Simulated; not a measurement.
The gradient vanishes at this geometry of [SiH5]+.

```xyz
6

Si    -0.3089     0.0000     0.3059
H      0.1232     0.0000     1.7026
H      0.9460     0.0000    -0.7189
H      0.6127     1.0637    -0.4467
H     -1.5910     0.0000    -0.3964
H      0.6127    -1.0637    -0.4467
```
Charge +1, spin multiplicity 1.

Task: Minimum or saddle, according to Hartree-Fock/6-31G, restricted as run?

Result: First-order saddle, 2222i cm⁻¹. Vibrational wavenumbers (cm⁻¹): 2222i, 780, 826, 851, 983, 1300 (the lowest ones). The lowest imaginary mode moves mainly H3, H4, H6. Stepping along it and relaxing lowers the energy by 48.3 kcal/mol: it ends as a complex of H3Si + H2 (closest contact Si1···H3 2.4 Å, total charge +1); an H2 unit (H3–H4 0.74 Å) sits side-on at Si1, and the point group is then Cs (very flat minimum (lowest mode 15 cm⁻¹; its symmetry is not resolved)). At the end point: Which piece holds the charge is not read from the run. At the end point: Distances between the pieces and their soft modes are only loosely converged.
